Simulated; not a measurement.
C$_{4}$H$_{5}$, charge +1, singlet, at a GFN2-xTB geometry (a state made from the parent by changing its charge); CAM-B3LYP/def2-SVP.

The input:
Input:
```yaml
crystal:
  periodic: [false, false, false]
  atoms:
    - {symbol: C, position_ang: [-1.49423848, -1.06011019, -0.61523117]}
    - {symbol: C, position_ang: [-0.41244242, -0.48009847, -0.35546735]}
    - {symbol: C, position_ang: [0.19479465, 0.54318263, 0.48122317]}
    - {symbol: C, position_ang: [1.47225798, 0.89394615, 0.45708491]}
    - {symbol: H, position_ang: [-2.40691711, -1.56070880, -0.84553612]}
    - {symbol: H, position_ang: [0.32250204, -0.95470920, -1.03914524]}
    - {symbol: H, position_ang: [-0.52027962, 1.00725480, 1.14868765]}
    - {symbol: H, position_ang: [2.21646608, 0.45832589, -0.19067782]}
    - {symbol: H, position_ang: [1.82599827, 1.66831659, 1.12101415]}
basis:
  gaussian:
    orbitals: def2-SVP
hamiltonian:
  xc: cam_b3lyp
total_charge: 1
```

Q: Predict the main parts of the log of this run.

A: 
```
Functional definition: CAM-B3LYP
922 factors; their error is unknown
220 factors; integrals over basis functions are off by at most 1.5e-5 eV
mean field evaluation 1: about -4204.0793 eV, gradient 5.4e1 eV
mean field evaluation 2: about -4201.1741 eV, gradient 6.5e1 eV
mean field evaluation 4: about -4211.8068 eV, gradient 2.8e0 eV
mean field evaluation 8: about -4211.8334 eV, gradient 1.3e-1 eV
mean field evaluation 16: about -4211.8152 eV, gradient 3.0e-5 eV
mean field -4211.81516822 eV, -154.7813525611 hartree, gradient 3.0e-5 eV, S^2 0.000000; 0 other end points of the search recorded, 0 dependent functions left out
reference -4211.81527389 eV, -154.7813564444 hartree; 14, 14 occupied and 67, 67 virtual orbitals, 922 factors
Total energy: -4211.81527389 eV, -154.7813564444 hartree
```
